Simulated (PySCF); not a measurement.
These are B3LYP-D3(BJ)/def2-TZVP // B3LYP-D3(BJ)/def2-SVP (PySCF) values and carry that method's errors. Gas-phase values, no solvent. One relaxed conformer stands for a flexible species; it need not be the lowest. B3LYP has the VWN-RPA correlation part, as in Gaussian. 

Reference species: [B(CH3)3(H2O)] (neutral, multiplicity 1).

| Quantity | Result |
|---|---|
| HOMO–LUMO gap | 7.20 eV |
| S1 oscillator strength | 0.012 |

Changed species: [B(CH3)3(pyridine)] (adduct with pyridine; the reference has adduct with H2O).

Q: What does the change do to the HOMO–LUMO gap and S1 oscillator strength?

A: the HOMO–LUMO gap falls by 2.43 eV, to 4.77 eV; the S1 oscillator strength stays essentially unchanged.
